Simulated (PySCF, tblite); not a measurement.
C5H4F4O.
Geometry (GFN2-xTB, Å), atoms numbered from 1 in this order:
```xyz
14
C5H4F4O angstrom
F     -0.6848    2.3063    0.5267
C     -0.8019    1.0081    0.2350
C     -1.8172    0.2001    0.5174
O     -1.6427   -1.0617    0.0612
C     -0.3888   -1.1264   -0.6208
C      0.2834    0.2568   -0.4974
C      1.5813    0.1825    0.3096
F      2.4723   -0.6274   -0.2901
F      1.3921   -0.3076    1.5399
F      2.1722    1.3707    0.4413
H     -2.7351    0.4004    1.0354
H     -0.5820   -1.3949   -1.6626
H      0.2099   -1.9158   -0.1572
H      0.5408    0.7082   -1.4608
```

Method used: PBE0/pcSseg-1 in PySCF (dipole) on a GFN2-xTB geometry, gas phase.

Masses are those of the commonest isotopes; rigid-rotor values at the optimised geometry. 

Problem. What are A, B and C (cm⁻¹)?

Solution. Ia = 253.12, Ib = 417.14, Ic = 558.28 u·Å²; 505379 MHz·u·Å²/I gives 1997, 1212 and 905.2 MHz, that is A = 0.06660, B = 0.04041, C = 0.03020 cm⁻¹.

Problem. Classify the top.

Solution. An asymmetric top. Ray's parameter κ = (2B − A − C)/(A − C) = -0.439; −1 is the prolate and +1 the oblate limit.

Problem. Is it planar, by Δ = Ic − Ia − Ib?

Solution. Not planar: Δ = Ic − Ia − Ib = -111.97 u·Å². For a rigid frame Δ = −2 Σ m c², so Σ m c² = 55.99 u·Å² lies off the ab plane: 6.06 from hydrogen and 49.93 from heavier atoms. The atom farthest from that plane is 1.78 Å away.

Problem. Give the other two planar moments, Paa and Pbb, and the rms extents of the mass along the axes.

Solution. Paa = Σ m a² = (Ib + Ic − Ia)/2 = 361.15 and Pbb = Σ m b² = (Ia + Ic − Ib)/2 = 197.13 u·Å². With the mass M = 156.02 u, the rms extents √(P/M) along a, b and c are 1.52, 1.12, 0.60 Å.

Problem. List the rotational levels J(Ka,Kc) to J = 3 (MHz).

Solution. Above 0(0,0):
J = 1: 1(0,1) 2117, 1(1,1) 2902, 1(1,0) 3208
J = 2: 2(0,2) 6277, 2(1,2) 6829, 2(1,1) 7748, 2(2,1) 10103, 2(2,0) 10177
J = 3: 3(0,3) 12357, 3(1,3) 12678, 3(1,2) 14505, 3(2,2) 16454, 3(2,1) 16797, 3(3,1) 21186, 3(3,0) 21198

Problem. Which lines would a microwave search look for?

Solution. The dipole components are |μa| = 1.20 D, |μb| = 1.13 D, |μc| = 1.36 D. Intensities carry the squares of the components, which stand as 0.78 : 0.69 : 1.00 (a : b : c). Some lines, for components of 0.1 D or more:

| type | branch | J(Ka,Kc) | MHz | lower level (cm⁻¹) |
| --- | --- | --- | --- | --- |
| c | Q | 3(1,3) ← 3(0,3) | 321 | 0.412 |
| c | R | 1(1,0) ← 0(0,0) | 3208 | 0.000 |
| c | Q | 5(3,3) ← 5(2,3) | 3425 | 1.237 |
| a | R | 2(1,1) ← 1(1,0) | 4540 | 0.107 |
| c | R | 2(1,1) ← 1(0,1) | 5631 | 0.071 |
| b | R | 3(1,3) ← 2(0,2) | 6402 | 0.209 |
| b | Q | 5(4,2) ← 5(3,3) | 6471 | 1.351 |
| a | R | 3(2,1) ← 2(2,0) | 6620 | 0.339 |
| b | R | 2(2,0) ← 1(1,1) | 7275 | 0.097 |
| a | R | 4(1,4) ← 3(1,3) | 7735 | 0.423 |
| b | R | 4(1,4) ← 3(0,3) | 8057 | 0.412 |
| a | R | 4(3,2) ← 3(3,1) | 8586 | 0.707 |
| a | R | 4(3,1) ← 3(3,0) | 8652 | 0.707 |
| c | R | 3(2,1) ← 2(1,1) | 9049 | 0.258 |
| a | R | 5(4,1) ← 4(4,0) | 10758 | 1.209 |
| a | R | 5(1,4) ← 4(1,3) | 10912 | 0.781 |
| c | R | 5(2,3) ← 4(1,3) | 13689 | 0.781 |

Problem. Estimate the classical rotational partition function at 100 K, 298.15 K and 500 K.

Solution. Point group C1, symmetry number σ = 1; q = (√π/σ)·√((kT/h)³/(ABC)), k/h = 20836.6 MHz/K: 114000 at 100 K, 587000 at 298.15 K, 1270000 at 500 K.

Its GFN2-xTB frequencies are all real (lowest 47 cm⁻¹). No vibrational averaging or centrifugal distortion is included, and the geometry carries the error of its method.

Hardware: Arm Neoverse V2, one thread, on a shared host. Cost: 36 s wall (grids of density and orbitals included), 0.84 GiB resident at most. This is the PBE0/pcSseg-1 job that gave the dipole, with the shieldings it also computed.
